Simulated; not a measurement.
Reaction (redistribution): `C[SiH](O)CF` + `[SH][GaH][Cl]` → `O[SiH](Cl)CF` + `[CH3][GaH][SH]`

Calculated with an electronic-structure code (gas phase, PBE0-D4/def2-TZVP geometries, no zero-point term in ΔE). CCSD(T)/CBS adds triple-zeta CCSD(T) − MP2 to the extrapolated MP2 energy (def2 sets, frozen cores). Functionals use def2-TZVPP. For Ga outer-core shells are correlated without core-valence functions, which leaves a few kJ/mol of doubt a bond. Scalar relativity is left out up to krypton. Each species was taken in one conformer, which may not be the lowest.

```csv
level,ΔE (eV)
PBE0-D4,0.27
ωB97X-V,0.28
B2PLYP,0.27
PBE,0.24
HF/def2-TZVPP,0.38
MP2/def2-TZVPP,0.23
HF/CBS(def2),0.38
MP2/CBS(def2),0.20
```

Problem. What does CCSD(T)/CBS give? (An estimate is asked.)

Solution. The calculation gave: +0.23 eV. The listed levels differ from it by 0.04, 0.05, 0.04, 0.01, 0.15, 0.00, 0.15, -0.03 eV.

Largest T1 diagnostic among the species: 0.012.

In def2-TZVPP, CCSD(T) changes the Hartree–Fock value by −0.12 eV (the triples alone add −0.01 eV) and MP2 changes it by −0.16 eV.

CCSD(T)/CBS has its own doubt, a few kJ/mol and more with outer-core shells, so smaller differences from it don't rank the levels.

Wall times of runs on species here (5 to 12 atoms): PBE0-D4/def2-TZVPP single point (4 runs), 2.7 to 3.9 s each; PBE0-D4/def2-TZVP vibrational analysis (3 runs), 86 s to 2.9 min each. They ran on 2 to 4 threads of Arm Neoverse V1 or Intel Xeon Platinum 8259CL (where recorded). Some hosts were shared with other jobs. The program was a development build.
